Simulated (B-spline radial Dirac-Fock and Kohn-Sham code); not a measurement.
**Auger decay of the L3 hole in Db**

System: the Db atom in the configuration [Rn] 5f14 6d3 7s2 (predicted ground configuration).

The run's input, task.json:

```json
{"items": [{
  "Z": 105,
  "q": 0,
  "cfg": [[1, 0, 2], [2, 0, 2], [2, 1, 6], [3, 0, 2], [3, 1, 6], [3, 2, 10], [4, 0, 2], [4, 1, 6], [4, 2, 10], [4, 3, 14], [5, 0, 2], [5, 1, 6], [5, 2, 10], [5, 3, 14], [6, 0, 2], [6, 1, 6], [6, 2, 3], [7, 0, 2]],
  "A": 268,
  "rrms": 5.9599,
  "do": ["binding", "quiet", "decay"],
  "holes": ["K", "L1", "L2", "L3", "M1", "M2", "M3", "M4", "M5", "N1", "N2", "N3", "N4", "N5", "N6", "N7"]
}]}
```

Command: `python xray_run.py task.json out`

Model: independent-particle radiative and Coulomb Auger rates from relativistic LDA hole-state orbitals, with Dirac-Fock energies. Program: an atomic code on a B-spline grid. Kinetic energies are configuration averages from the vacuum level; the two-hole energies are estimated from single-hole states.

```
transition  kinetic energy (eV)  width (meV)  share (%)
   L3-M1M3               8647.5          176        3.3
   L3-M2M3               9100.3          303        5.6
   L3-M3M3              10901.8          305        5.7
   L3-M3M4              11606.7          351        6.5
   L3-M3M5              11942.4          409        7.6
   L3-M4M5              12634.3          893       16.6
   L3-M5M5              12966.7          539       10.1
   L3-M4N5              16650.6          154        2.9
   L3-M5N4              16889.7          186        3.5
   L3-M5N5              16979.5          215        4.0
```

The listed channels hold 66 % of the non-radiative rate. Summed by principal shells, of 5.37 eV in all: LMM 60.4 %, LMN 28.1 %, LMO 6.4 %, LNN 3.0 %, LNO 1.3 %, LMP 0.5 %.

Values without a named source are computed, but for edge energies of neutral atoms, which are taken from tables.
